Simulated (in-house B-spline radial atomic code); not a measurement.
RPA and G0W0 for Rn⁷⁺, [Xe] 4f14 5d10 6s1, highest spin, as one setting changes: the highest l of the empty states. Start: PBE. A dash marks a level of low quasi-particle weight. Computed with a B-spline radial code for spherical atoms: all electrons, scalar-relativistic (spin-free one-electron X2C), finite nucleus, each spin shell either full or empty, empty states to the listed l with an (l + 1/2)⁻⁴ tail; G0W0 by contour deformation at full frequency.

Without the two-electron picture change, the correlation of inner shells comes somewhat too large for so heavy an element.

```tsv
highest l of the empty states	RPA summed (Eh)	RPA extrapolated (Eh)	G0W0 level (eV)
5	-6.2233	-7.337	6s up -105.29
6	-6.6331	-7.3369	6s up -105.26
7	?	?	?
8	-6.9837	-7.2856	6s up -105.24
9	-7.0591	-7.2628	6s up -105.24
10	?	?	?
11	-7.1358	-7.2367	6s up -105.23
```

Q: What belongs in the row for 10?

A: RPA summed (Eh): -7.1058; RPA extrapolated (Eh): -7.2474; G0W0 level (eV): 6s up -105.24.

Q: What belongs in the row for 7?

A: RPA summed (Eh): -6.8564; RPA extrapolated (Eh): -7.3128; G0W0 level (eV): 6s up -105.25.

Time and hardware: 7 timed runs behind this took 5.3 to 9.2 s of wall time each (median 7 s), on one thread (processor not recorded).
